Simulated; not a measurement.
Reactions of CH$_{5}$AlBClO (`[CH3][Al]([Cl])[BH]O`).

Calculated with an electronic-structure code (gas phase, PBE0-D4/def2-TZVP geometries, no zero-point term in ΔE). CCSD(T)/CBS is the MP2 limit (def2-TZVPP, def2-QZVPP) plus CCSD(T) − MP2 in def2-TZVPP, frozen cores. This one scheme is used for every species. DFT in def2-TZVPP. Elements past krypton have def2 core potentials. For Ga, Te outer-core shells are correlated without core-valence functions, which leaves a few kJ/mol of doubt a bond. Scalar relativity is left out up to krypton. Each species was taken in one conformer, which may not be the lowest.

```csv
reaction,MP2/CBS(def2) (eV),ωB97X-V (eV),CCSD/CBS(def2) (eV),PBE0-D4 (eV),CCSD(T)/CBS(def2) (eV)
`[CH3][Al]([Cl])[BH]O` + `[SiH3][GaH2]` → `[CH3][Al]([SiH3])[Cl]` + `O[BH][GaH2]`,-0.05,-0.03,-0.04,-0.04,-0.04
`[CH3][Al]([Cl])[BH]O` + `FBS` → `[CH3][Al]([Cl])[BH]S` + `OBF`,-0.51,-0.43,-0.47,-0.47,-0.49
`[CH3][Al]([Cl])[BH]O` + `O[SiH2]N[SiH3]` → `OBN[SiH2]O` + `[CH3][Al]([SiH3])[Cl]`,-0.97,-1.00,-0.98,-1.11,-1.00
`[CH3][Al]([Cl])[BH]O` + CH₄ → `[CH3][Al]([CH3])[Cl]` + `BO`,-0.43,-0.34,-0.36,-0.30,-0.36
`[CH3][Al]([Cl])[BH]O` + CH₃NH₂ → `C[NH][Al]([CH3])[Cl]` + `BO`,-1.48,-1.35,-1.39,-1.28,-1.38
`[CH3][Al]([Cl])[BH]O` + `[SiH3]O[SiH3]` → `[CH3][Al]([Cl])[O][SiH3]` + `OB[SiH3]`,-0.78,-0.78,-0.77,-0.80,-0.78
`[CH3][Al]([Cl])[BH]O` + H₂Te → `OB[TeH]` + `[CH3][AlH][Cl]`,-1.03,-0.84,-0.88,-0.87,-0.90
`[CH3][Al]([Cl])[BH]O` + `O[SiH2][SiH3]` → `OBO[SiH2][SiH3]` + `[CH3][AlH][Cl]`,-1.90,-1.85,-1.86,-1.78,-1.84
`[CH3][Al]([Cl])[BH]O` + `OCF` → `OBOCF` + `[CH3][AlH][Cl]`,-1.78,-1.73,-1.74,-1.66,-1.72
`[CH3][Al]([Cl])[BH]O` + `CC(F)S` → `[CH3][Al]([Cl])[BH]S` + `CC(O)F`,0.23,0.20,0.22,0.15,0.20
```

Largest T1 diagnostic: 0.014, for `OB[SiH3]`.

Wall times of runs on species here (3 to 12 atoms): PBE0-D4/def2-TZVPP single point (26 runs), 0.25 to 10 s each on 2 to 4 threads; MP2/def2-QZVPP single point (21 runs), 4.3 to 54 s each on 2 to 4 threads; CCSD(T)/def2-QZVPP single point (5 runs), 3 s to 3.1 min each on 2 threads; PBE0-D4/def2-TZVP vibrational analysis (24 runs), 1.5 s to 4.3 min each on 2 to 4 threads. They ran on various AMD EPYC, Arm Neoverse and Intel Xeon processors (where recorded). Some hosts were shared with other jobs. The program was a development build.
